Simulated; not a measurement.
Kinetic energies: the exact non-interacting value of the Kohn-Sham orbitals and orbital-free approximations, in hartree. Species: Po+ [Hg] 6p3; No23+ [Xe] 4f14 5d10 6s1; Ba+ [Xe] 6s1; Fr [Rn] 7s1; Cr+ [Ar] 3d5. Method: non-relativistic Kohn-Sham, PBE, spin-polarised, spherical densities, point nucleus; computed with a radial shooting solver on a logarithmic mesh with Libxc functionals. Every spin shell is full or empty, so the densities are truly spherical. Functionals are evaluated on that one density, not self-consistently.

| functional | Po+ | No23+ | Ba+ | Fr | Cr+ |
|---|---|---|---|---|---|
| exact | 20675.3 | 32604.3 | 7882.87 | 22474.8 | 1043.10 |
| Thomas-Fermi | 19738 | 31209 | 7476.7 | 21469 | 973.16 |
| TF + vW | 26938 | 41925 | 10634 | 29202 | 1530.5 |
| TF + vW/9 | 20538 | 32400 | 7827.5 | 22328 | 1035.1 |
| TF + vW/5 | 21178 | 33352 | 8108.2 | 23015 | 1084.6 |
| LC94 | 20682 | 32620 | 7885.7 | 22484 | 1042.9 |
| revAPBEK | 20715 | 32665 | 7902.5 | 22518 | 1046.9 |
| Perdew 92 | 20540 | 32402 | 7828.2 | 22330 | 1035.2 |
| Pearson | 20507 | 32356 | 7810.7 | 22296 | 1028.9 |
| LKT | 23907 | 37391 | 9328.8 | 25942 | 1312.9 |
| DePristo-Kress | 20636 | 32544 | 7871.8 | 22433 | 1042.2 |
| Ernzerhof | 20580 | 32462 | 7847.9 | 22373 | 1039.9 |

Time and hardware: 5 timed runs behind this took 0.24 to 0.45 s of wall time each (median 0.4 s), on one thread of Arm Neoverse N1. The hosts were shared with other jobs.
